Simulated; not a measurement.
Program: an electronic-structure code.

input.yaml

```yaml
crystal:
  lattice:
    - [6.82, 0.0, 0.0]
    - [-3.41, 5.906293, 0.0]
    - [0.0, 0.0, 13.9]
  atoms:
    - { symbol: Ti, position: [-0.03021675, -0.01888733, 0.17892751] }
    - { symbol: S, position: [0.34746787, 0.18069989, 0.27664573] }
    - { symbol: S, position: [0.11391028, 0.28875652, 0.0827241] }
    - { symbol: Ti, position: [0.03004625, 0.55569725, 0.17045834] }
    - { symbol: S, position: [0.33114346, 0.65129203, 0.26827165] }
    - { symbol: S, position: [0.19827507, 0.844018, 0.06275237] }
    - { symbol: Ti, position: [0.50547962, 0.02957569, 0.18698686] }
    - { symbol: S, position: [0.82253911, 0.15278927, 0.28287788] }
    - { symbol: S, position: [0.66929782, 0.32498844, 0.08174295] }
    - { symbol: Ti, position: [0.49567279, 0.49168708, 0.16255458] }
    - { symbol: S, position: [0.84643245, 0.64587941, 0.27881913] }
    - { symbol: S, position: [0.66946791, 0.82487145, 0.08535831] }
basis:
  ecutwfc: 420.0
kpoints:
  mp_grid: { grid: [2, 2, 1] }
hamiltonian:
  xc: lda
scf:
  occupations: { method: fermi_dirac, width: 0.05 }
  lower_state_search: "off"
  max_iter: 96
md:
  timestep: -0.5
  n_steps: 25
  ensemble: nve
  temperature: 1400.0
  initial_velocities: maxwell_boltzmann
  seed: 308707
```

Command:

```bash
$ dft run input.yaml --threads 1 --pin off --max-ram 3072MiB --backend cpu --events-out ev --progress --plain --runs-dir out
```

**Question.** Does this input run?

**Answer.** The input was rejected before any iteration.

```
Error: invalid value for `md.timestep`: must be finite and > 0; got -0.5 fs
```

Time and hardware: the LDA dynamics run behind this (12 atoms in its input) lasted 0.03 s of wall time on one thread of Arm Neoverse V1. The host was shared with other jobs. The program was a development build.
